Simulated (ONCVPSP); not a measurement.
# Plane-wave convergence, ONCV potential for U

U (Z = 92), optimised norm-conserving Vanderbilt (ONCV), made with ONCVPSP 4.0.1 (PBE, scalar-relativistic). Core [Xe] 4f14, reference 5d10 5f3 6s2 6p6 6d1 7s2. Waves: 6s+7s: rc 2.30 bohr, ncon 4, nbas 7, qcut 4 1/bohr, 2 projectors; 6p: rc 1.75 bohr, ncon 3, nbas 6, qcut 3.9 1/bohr, 1 projector; 5d+6d: rc 1.35 bohr, ncon 4, nbas 8, qcut 9.1 1/bohr, 2 projectors; 5f: rc 1.50 bohr, ncon 4, nbas 9, qcut 10.4 1/bohr, 2 projectors, debl 0.9 Ha. Local part: polynomial inside 1.30 bohr (lpopt 1, dvloc0 -1 Ha). Core correction: none.

**Question.** For each optimised wave give the share of its norm inside rc, the residual kinetic energy above qcut (Ha) and the cutoffs (Ha) for errors of 10, 1, 0.1 and 0.01 mHa per electron.

**Answer.**

| wave | norm inside rc | residual KE | 10 mHa | 1 mHa | 0.1 mHa | 0.01 mHa |
| --- | --- | --- | --- | --- | --- | --- |
| 6s | 0.948 | 7.5e-04 | 5.2 | 7.7 | 21.5 | 27.4 |
| 7s | 0.068 | 6.3e-04 | 3.0 | 7.5 | 16.1 | 29.3 |
| 6p | 0.496 | 1.1e-02 | 7.9 | 32.3 | 53.3 | 104.3 |
| 5d | 0.926 | 3.5e-04 | 32.9 | 38.8 | 74.4 | 129.7 |
| 6d | 0.034 | 7.3e-05 | 26.7 | 34.5 | 40.6 | 60.0 |
| 5f | 0.605 | 1.2e-05 | 36.6 | 43.7 | 49.1 | 55.1 |
| f projector 2 | 0.106 | 5.8e-06 | 33.0 | 41.5 | 47.8 | 53.1 |

The occupied waves need 44 Ha and 74 Ha for 1 and 0.1 mHa. Note: ghosts flagged at negative energy: s at -32.3 eV, p at -8.5 eV; no localised positive-energy state flagged. A true bound ghost makes a file unfit for plane-wave use. 2 of 4 tests not solved or not reliable.

Cost: the ONCVPSP run behind this took 6.2 s of wall time on one thread (processor not recorded).
